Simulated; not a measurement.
Cm64+, 32 electrons, occupied as [Ar] 3d10 4s2 4p2.

All-electron calculation, Dirac Kohn-Sham, relativistic LDA (MacDonald-Vosko exchange, VWN5 correlation), spin-unpolarised, spherical densities, finite nucleus; open shells fill j = l - 1/2 first; Fermi nuclear charge, rms radius 5.8153 fm. Program: a radial shooting solver on a logarithmic mesh with Libxc functionals.

Energy parts (eV):
total: -753397.97
kinetic: 961309.38
electron-nucleus: -1826997.27
Hartree: 119502.72
exchange-correlation: -7212.80

Orbitals (lengths in bohr, moments of r in powers of bohr; r(max) is where P^2 peaks):
| orbital | occ. | eigenvalue (eV) | r(max) | <r^2> |
|---|---|---|---|---|
| 1s1/2 | 2 | -131357.6 | 0.007561 | 0.0002343 |
| 2s1/2 | 2 | -28172.36 | 0.04567 | 0.003410 |
| 2p1/2 | 2 | -27396.96 | 0.03217 | 0.002323 |
| 2p3/2 | 4 | -22717.63 | 0.04156 | 0.003469 |
| 3s1/2 | 2 | -9974.940 | 0.1280 | 0.02138 |
| 3p1/2 | 2 | -9628.547 | 0.1179 | 0.01902 |
| 3p3/2 | 4 | -8490.595 | 0.1359 | 0.02449 |
| 3d3/2 | 4 | -7961.783 | 0.1036 | 0.01807 |
| 3d5/2 | 6 | -7730.848 | 0.1083 | 0.01950 |
| 4s1/2 | 2 | -4910.785 | 0.2686 | 0.08211 |
| 4p1/2 | 2 | -4756.751 | 0.2622 | 0.07924 |
| 4p3/2 | 0 | -4356.688 | 0.2895 | 0.09475 |
| 4d3/2 | 0 | -4128.984 | 0.2709 | 0.08614 |
| 4d5/2 | 0 | -4046.341 | 0.2780 | 0.09022 |
| 5s1/2 | 0 | -2913.485 | 0.4693 | 0.2273 |

The highest occupied level is 4p1/2 at -4756.8 eV. The density falls to 0.001 e/bohr^3 at r = 0.69 bohr. The electron density at the nucleus is 8.525e+06 e/bohr^3. Summed over all electrons, <r^2> = 0.7165 bohr^2, which gives a Langevin (diamagnetic) susceptibility term of -0.567 x 10^-6 cm^3/mol.

Run time: the run behind this took 0.1 s on one thread (processor not recorded).
